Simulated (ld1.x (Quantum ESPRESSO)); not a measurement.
**Building the PAW potential for Cf (Z = 98) (PBE, scalar-relativistic).**

The input file (ld1.x (Quantum ESPRESSO) 7.5):

```
&input
   title='Cf', zed=98., rel=1, dft='PBE', iswitch=3,
   config='[Rn] 5f9 6d1 7s1.5 7p0',
   nld=3, rlderiv=3.50, eminld=-7.0, emaxld=5.0, deld=0.02
 /
 &inputp
   pseudotype=3, lpaw=.true., tm=.true., lloc=-1, rcloc=1.65,
   nlcc=.true., new_core_ps=.true.,
   which_augfun='BESSEL', rmatch_augfun=1.55,
   file_pseudopw='Cf.UPF', file_wfcaegen='ae.wfc', file_wfcncgen='nc.wfc', file_beta='beta', file_chi='chi', file_wfcusgen='us.wfc'
 /
6
6S  1  0   2.00   0.00  1.65  1.85  0.0
7S  2  0   1.50   0.00  1.65  1.85  0.0
6P  2  1   6.00   0.00  2.90  3.20  0.0
7P  3  1   0.00   0.00  2.90  3.20  0.0
6D  3  2   1.00   0.00  2.15  2.35  0.0
6D  3  2   0.00   4.60  2.15  2.35  0.0
 &test
   configts(1)='6s2 6p6 6d1 7s1.5 7p0'
 /
```

Command:

```bash
ld1.x < Cf.in > Cf.out
```

Resulting log (shortened: banner, matrices, multipoles, cross overlaps and the repeated all-electron block are left out):

```
Program LD1 v.7.5
     --------------------------- All-electron run ----------------------------

     Cf
     scalar relativistic calculation

     atomic number is 98.00
     dft =PBE   lsd =0 sic =0 latt =0  beta=0.20 tr2=1.0E-14
     Exchange-correlation= PBE
                           (   1   4   3   4   0   0   0)
     mesh =1297 r(mesh) = 100.99111 a.u. xmin = -7.00 dx = 0.01250
     1 Ry =  13.60569312 eV, c = 137.03599908

     n l     nl                  e(Ry)          e(Ha)          e(eV)
     1 0     1S 1( 2.00)     -9984.3829     -4992.1915   -135844.4504
     2 0     2S 1( 2.00)     -1913.8728      -956.9364    -26039.5666
     2 1     2P 1( 6.00)     -1548.9419      -774.4709    -21074.4280
     3 0     3S 1( 2.00)      -493.2527      -246.6264     -6711.0449
     3 1     3P 1( 6.00)      -393.5572      -196.7786     -5354.6180
     4 0     4S 1( 2.00)      -130.6349       -65.3175     -1777.3789
     4 1     4P 1( 6.00)       -98.1982       -49.0991     -1336.0545
     3 2     3D 1(10.00)      -316.0981      -158.0490     -4300.7332
     5 0     5S 1( 2.00)       -30.2187       -15.1093      -411.1461
     5 1     5P 1( 6.00)       -19.9007        -9.9503      -270.7623
     4 2     4D 1(10.00)       -68.7058       -34.3529      -934.7895
     6 0     6S 1( 2.00)        -4.6491        -2.3246       -63.2549
     5 2     5D 1(10.00)        -9.9074        -4.9537      -134.7972
     4 3     4F 1(14.00)       -38.5032       -19.2516      -523.8633
     6 1     6P 1( 6.00)        -2.2220        -1.1110       -30.2317
     5 3     5F 1( 9.00)        -0.8407        -0.4203       -11.4382
     6 2     6D 1( 1.00)        -0.3401        -0.1701        -4.6278
     7 0     7S 1( 1.50)        -0.5393        -0.2697        -7.3382
     7 1     7P 1( 0.00)        -0.2361        -0.1180        -3.2122

     final scf error:  5.2E-15 reached in  31 iterations

     Etot =  -65890.907553 Ry,  -32945.453777 Ha, -896491.467767 eV

     Ekin =   80038.440622 Ry,   40019.220311 Ha, 1088978.461141 eV
     Encl = -169102.397370 Ry,  -84551.198685 Ha,-2300755.324984 eV
     Eh   =   24232.866917 Ry,   12116.433458 Ha,  329704.950758 eV
     Exc  =   -1059.817721 Ry,    -529.908861 Ha,  -14419.554682 eV

     normalization and overlap integrals

     s(1S/1S) =  1.000000  <r> =   0.0124  <r2> =    0.0002  r(max) =   0.0072
     s(2S/2S) =  1.000000  <r> =   0.0519  <r2> =    0.0032  r(max) =   0.0435
     s(2P/2P) =  1.000000  <r> =   0.0494  <r2> =    0.0030  r(max) =   0.0379
     s(3S/3S) =  1.000000  <r> =   0.1341  <r2> =    0.0206  r(max) =   0.1243
     s(3P/3P) =  1.000000  <r> =   0.1401  <r2> =    0.0228  r(max) =   0.1291
     s(4S/4S) =  1.000000  <r> =   0.2886  <r2> =    0.0939  r(max) =   0.2767
     s(4P/4P) =  1.000000  <r> =   0.3140  <r2> =    0.1119  r(max) =   0.2982
     s(3D/3D) =  1.000000  <r> =   0.1278  <r2> =    0.0191  r(max) =   0.1057
     s(5S/5S) =  1.000000  <r> =   0.5886  <r2> =    0.3871  r(max) =   0.5641
     s(5P/5P) =  1.000000  <r> =   0.6666  <r2> =    0.4985  r(max) =   0.6313
     s(4D/4D) =  1.000000  <r> =   0.3247  <r2> =    0.1211  r(max) =   0.3020
     s(6S/6S) =  1.000000  <r> =   1.2892  <r2> =    1.8574  r(max) =   1.1794
     s(5D/5D) =  1.000000  <r> =   0.7714  <r2> =    0.6755  r(max) =   0.7065
     s(4F/4F) =  1.000000  <r> =   0.3156  <r2> =    0.1158  r(max) =   0.2567
     s(6P/6P) =  1.000000  <r> =   1.6252  <r2> =    2.9788  r(max) =   1.4227
     s(5F/5F) =  1.000000  <r> =   1.1442  <r2> =    1.6098  r(max) =   0.8629
     s(6D/6D) =  1.000000  <r> =   2.9591  <r2> =   10.5206  r(max) =   2.1761
     s(7S/7S) =  1.000000  <r> =   3.5734  <r2> =   14.4040  r(max) =   3.0880
     s(7P/7P) =  1.000000  <r> =   5.2040  <r2> =   30.7105  r(max) =   4.3821

     ------------------------ End of All-electron run ------------------------

     --------------------- Generating PAW atomic setup --------------------

      Generating local potential from pseudized AE potential:
      Matching radius rcloc =   1.6500

      Local pseudo, rcloc= 1.632 Estimated cut-off energy=     9.39 Ry

      Computing core charge for nlcc:

       r > 1.16 : true rho core
      Core charge pseudized with two Bessel functions
      Integrated core pseudo-charge :  30.15
      Wfc-us  6S rcutus= 1.850  Estimated cut-off energy=    15.82 Ry
      Wfc-us  7S rcutus= 1.850  Estimated cut-off energy=    30.46 Ry
      Wfc-us  6P rcutus= 3.206  Estimated cut-off energy=     8.69 Ry
      Wfc-us  7P rcutus= 3.206  Estimated cut-off energy=    16.27 Ry
      Wfc-us  6D rcutus= 2.375  Estimated cut-off energy=    19.84 Ry
      Wfc-us  6D rcutus= 2.375  Estimated cut-off energy=    38.15 Ry

     Required augmentation: BESSEL   radius:    1.550000
     Suggested rho cutoff for augmentation:  41.18 Ry

     Estimated PAW energy =-1118.622679 Ryd

     ------------------- End of pseudopotential generation -------------------

     Computing logarithmic derivative in   3.52120
     Computing logarithmic derivative in   3.52120
     Computing the partial wave expansion
     R is outside the sphere for l=    0 j= 0.00
     R is outside the sphere for l=    0 j= 0.00
     R is outside the sphere for l=    1 j= 0.00
     R is outside the sphere for l=    1 j= 0.00
     R is outside the sphere for l=    2 j= 0.00
     R is outside the sphere for l=    2 j= 0.00

     ---------------------- Testing the pseudopotential ----------------------

     Cf
     scalar relativistic calculation

     atomic number is 98.00   valence charge is 11.00
     dft = SLA  PW   PBX  PBC   lsd =0 sic =0 latt =0  beta=0.20 tr2=1.0E-14
     mesh =1297 r(mesh) = 100.99111 xmin = -7.00 dx = 0.01250

     n l     nl             e AE (Ry)        e PS (Ry)    De AE-PS (Ry)
     1 0     6S   1( 2.00)       -4.64915       -4.64891       -0.00024
     2 1     6P   1( 6.00)       -2.22199       -2.22185       -0.00014
     3 2     6D   1( 1.00)       -0.34014       -0.34010       -0.00004
     2 0     7S   1( 1.50)       -0.53935       -0.53933       -0.00002
     3 1     7P   1( 0.00)       -0.23609       -0.23610        0.00001

     eps = 6.1E-15  iter = 11

     Etot =  -65890.907553 Ry,  -32945.453777 Ha, -896491.467767 eV
     Etotps = -1118.622666 Ry,    -559.311333 Ha,  -15219.636717 eV

     Ekin =     186.698002 Ry,      93.349001 Ha,    2540.155725 eV
     Encl =    -298.243610 Ry,    -149.121805 Ha,   -4057.811028 eV
     Ehrt =      52.741974 Ry,      26.370987 Ha,     717.591109 eV
     Ecxc =   -1059.819033 Ry,    -529.909516 Ha,  -14419.572523 eV
     (Ecc =     -79.674911 Ry,     -39.837455 Ha,   -1084.032384 eV)

     ---------------------- End of pseudopotential test ----------------------
```

The ghost test of this file was not conclusive. Its overlap operator is not positive definite in a basis up to 400 Ry (lowest eigenvalue p -0.58, d -0.07), so the file is unfit for use: the generalised eigenproblem breaks down once the basis is large enough, and its test numbers describe a broken file.

Generation and configuration tests took about 3.5 s on one core of a shared server CPU.

Transferability test of the new file with ld1.x, input:

```
&input
   title='Cf', zed=98., rel=1, dft='PBE', iswitch=2,
   config='[Rn] 5f9 6d1 7s1.5 7p0'
 /
 &test
   file_pseudo='Cf.UPF', nconf=8,
   configts(1)='6s2 6p6 6d1 7s1.5 7p0',
   configts(2)='6s2 6p6 6d1 7s2 7p0',
   configts(3)='6s2 6p6 6d1 7s1 7p0',
   configts(4)='6s2 6p6 6d1 7s0 7p0',
   configts(5)='6s2 6p6 6d2 7s0 7p0',
   configts(6)='6s2 6p6 6d1.5 7s1.5 7p0',
   configts(7)='6s2 6p6 6d1 7s1 7p1',
   configts(8)='6s2 6p5 6d1 7s2 7p0'
 /
```

```bash
ld1.x < Cf.test.in > Cf.test.out
```

Pseudopotential blocks of its output, shortened (energy terms left out; the distinct warnings before each block abridged to one line each):

```
     ---------------------- Testing the pseudopotential ----------------------

     n l     nl             e AE (Ry)        e PS (Ry)    De AE-PS (Ry)
     1 0     6S   1( 2.00)       -4.64915       -4.64891       -0.00024
     2 1     6P   1( 6.00)       -2.22199       -2.22185       -0.00014
     3 2     6D   1( 1.00)       -0.34014       -0.34010       -0.00004
     2 0     7S   1( 1.50)       -0.53935       -0.53933       -0.00002
     3 1     7P   1( 0.00)       -0.23609       -0.23610        0.00001

     eps = 6.1E-15  iter = 11

     Etot =  -65890.907553 Ry,  -32945.453777 Ha, -896491.467768 eV
     Etotps = -1118.622666 Ry,    -559.311333 Ha,  -15219.636717 eV

     ---------------------- End of pseudopotential test ----------------------

          ---------------------- Testing the pseudopotential ----------------------

     n l     nl             e AE (Ry)        e PS (Ry)    De AE-PS (Ry)
     1 0     6S   1( 2.00)       -4.41958       -4.41231       -0.00727  !
     2 1     6P   1( 6.00)       -1.99233       -1.98808       -0.00425
     3 2     6D   1( 1.00)       -0.13289       -0.13188       -0.00101
     2 0     7S   1( 2.00)       -0.34485       -0.34468       -0.00017
     3 1     7P   1( 0.00)       -0.08116       -0.08123        0.00007

     eps = 5.0E-15  iter = 22

     Etot =  -65891.127763 Ry,  -32945.563882 Ha, -896494.463876 eV
     Etotps = -1118.842934 Ry,    -559.421467 Ha,  -15222.633609 eV
     dEtot_ae =      -0.220210 Ry
     dEtot_ps =      -0.220268 Ry,   Delta E=       0.000058 Ry

     ---------------------- End of pseudopotential test ----------------------

          ---------------------- Testing the pseudopotential ----------------------

     n l     nl             e AE (Ry)        e PS (Ry)    De AE-PS (Ry)
     1 0     6S   1( 2.00)       -4.90291       -4.92144        0.01853  !
     2 1     6P   1( 6.00)       -2.47507       -2.48589        0.01082  !
     3 2     6D   1( 1.00)       -0.56766       -0.57164        0.00399
     2 0     7S   1( 1.00)       -0.74829       -0.74961        0.00132
     3 1     7P   1( 0.00)       -0.40721       -0.40949        0.00227

     eps = 2.8E-15  iter = 19

     Etot =  -65890.586376 Ry,  -32945.293188 Ha, -896487.097920 eV
     Etotps = -1118.301039 Ry,    -559.150519 Ha,  -15215.260753 eV
     dEtot_ae =       0.321178 Ry
     dEtot_ps =       0.321627 Ry,   Delta E=      -0.000450 Ry

     ---------------------- End of pseudopotential test ----------------------

          Warning: n=2, l=1 expected 0 nodes, found 1
     ---------------------- Testing the pseudopotential ----------------------

     n l     nl             e AE (Ry)        e PS (Ry)    De AE-PS (Ry)
     1 0     6S   1( 2.00)       -5.46785       -5.55072        0.08287  !
     2 1     6P   1( 6.00)       -3.03570       -3.08493        0.04923  !
     3 2     6D   1( 1.00)       -1.07109       -1.09589        0.02480  !
     2 0     7S   1( 0.00)       -1.20247       -1.21282        0.01035  !
     3 1     7P   1( 0.00)       -0.78625       -0.80855        0.02230  !

     eps = 6.2E-15  iter = 25

     Etot =  -65889.615506 Ry,  -32944.807753 Ha, -896473.888562 eV
     Etotps = -1117.324642 Ry,    -558.662321 Ha,  -15201.976200 eV
     dEtot_ae =       1.292048 Ry
     dEtot_ps =       1.298024 Ry,   Delta E=      -0.005976 Ry

     ---------------------- End of pseudopotential test ----------------------

          ---------------------- Testing the pseudopotential ----------------------

     n l     nl             e AE (Ry)        e PS (Ry)    De AE-PS (Ry)
     1 0     6S   1( 2.00)       -4.81274       -4.74785       -0.06489  !
     2 1     6P   1( 6.00)       -2.39240       -2.35537       -0.03703  !
     3 2     6D   1( 2.00)       -0.51489       -0.50658       -0.00831  !
     2 0     7S   1( 0.00)       -0.70921       -0.70683       -0.00238
     3 1     7P   1( 0.00)       -0.38507       -0.38414       -0.00093

     eps = 6.1E-15  iter = 40

     Etot =  -65890.399008 Ry,  -32945.199504 Ha, -896484.548657 eV
     Etotps = -1118.110626 Ry,    -559.055313 Ha,  -15212.670054 eV
     dEtot_ae =       0.508545 Ry
     dEtot_ps =       0.512040 Ry,   Delta E=      -0.003495 Ry

     ---------------------- End of pseudopotential test ----------------------
```

The test run then stopped with an error in new_paw_hamiltonian: “negative rho”.
